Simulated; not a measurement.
Reactions of C2H5BF2, SMILES `FCBCF`.

Calculated with an electronic-structure code (gas phase, PBE0-D4/def2-TZVP geometries, no zero-point term in ΔE). CBS: MP2 limit from def2 TZ/QZ plus the TZ coupled-cluster correction, frozen cores. DFT in def2-TZVPP. B3LYP here is the variant with VWN-RPA as its local correlation; programs differ in this. Elements past krypton have def2 core potentials. For Ge, Sn outer-core shells are correlated without core-valence functions, which leaves a few kJ/mol of doubt a bond. Scalar relativity is left out up to krypton. One conformer a species, not always the lowest. Close contacts that the SMILES don't draw, and that count in the energies: Al···F 2.14 Å in `FC[BH][AlH2]`.

```csv
reaction,B3LYP-D4 (kJ/mol),MP2/CBS(def2) (kJ/mol),PBE-D4 (kJ/mol)
`FCBCF` + `C=C(C)[SiH3]` → `CBCF` + `C=C([SiH3])CF`,-12,-16,-13
`FCBCF` + `C[O][GeH2][AlH2]` → `FC[BH][GeH2][AlH2]` + `COCF`,49,46,35
`FCBCF` + `C[SiH](O)[SnH3]` → `FC[BH][SnH3]` + `C[SiH](O)CF`,42,39,46
`FCBCF` + `CO[SiH2][AlH2]` → `FC[BH][AlH2]` + `CO[SiH2]CF`,28,21,31
```

(1) Give the CCSD(T)/CBS values in the same order. (Estimate.)

Largest T1 diagnostic: 0.013, for `FC[BH][SnH3]`.

Results:

(1) The program gave: -15, 41, 37, 22 kJ/mol.

Wall-clock times of runs on species here (9 to 12 atoms): PBE-D4/def2-TZVPP single point (13 runs), 1.3 to 4 s each; CCSD(T)/def2-TZVPP single point (13 runs), 43 s to 9.1 min each. They ran on 2 to 4 threads of various AMD EPYC, Arm Neoverse and Intel Xeon processors. The hosts were shared, and the program was a development build.
